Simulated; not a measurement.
The numbers below are computed, except where a source is named.
Q: The table gives one normalised radial function P(r) = r R(r) of Fr4+ in [Hg] 6p3 (r in bohr). Code: a radial shooting solver on a logarithmic mesh with Libxc functionals. Model: scalar-relativistic Kohn-Sham, PBE, spin-unpolarised, spherical densities, finite nucleus; Fermi nuclear charge, rms radius 5.6951 fm.

r	P
0.0008933	0.0014
0.001398	0.0028
0.002171	0.0057
0.003398	0.0116
0.005276	0.0230
0.008192	0.0436
0.01282	0.0781
0.01991	0.1217
0.03091	0.1490
0.04838	0.0975
0.07512	-0.0713
0.1176	-0.2068
0.1826	-0.0011
0.2835	0.2928
0.4437	-0.0532
0.6889	-0.4472
1.07	0.1364
1.674	0.8224
2.6	0.5819
4.069	0.1180
6.318	0.0048

Which n and l does it have? It may be an empty orbital.

A: n = 6, l = 1: the number of nodes gives n - l - 1 = 4, the rise at small r (about r^(l+1), flatter next to the nucleus through relativity) gives l, and the extent must fit the shell. The curve is that of 6p. 6p: eigenvalue -47.348 eV, 4 radial nodes at r = 0.0641, 0.183, 0.427, 1.00 bohr, <r> = 2.01 bohr, 90 % of the charge inside 2.86 bohr.

The calculation behind this needed 0.11 s on one thread (processor not recorded).
